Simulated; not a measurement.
Results of a calculation; reference values are marked as such.
Question: Coulomb parameter of the 4f shell of the holmium ion Ho+ in the model configuration [Xe] 4f9.5 6s1 6p1.5, as a second difference U = [E(n + 0.25) + E(n - 0.25) - 2 E(n)] / (0.25)^2 with all orbitals relaxed. "Bare": the charge of the atom changes with n. "Screened": the 6p shell takes up the change at fixed total charge, which measures U(4f,4f) + U(6p,6p) - 2 U(4f,6p). Code: a radial shooting solver on a logarithmic mesh with Libxc functionals. Model: scalar-relativistic Kohn-Sham, PBE, spin-unpolarised, spherical densities, finite nucleus; Fermi nuclear charge, rms radius 5.2022 fm. Estimate both.

Answer: U(bare) = 17.616 eV, U(screened by 6p) = 9.827 eV, against the Slater integral F0(4f,4f) = 32.974 eV with frozen orbitals.

Run times: 5 timed runs behind this took 0.16 to 0.17 s of wall time each (median 0.16 s), on one thread (processor not recorded).
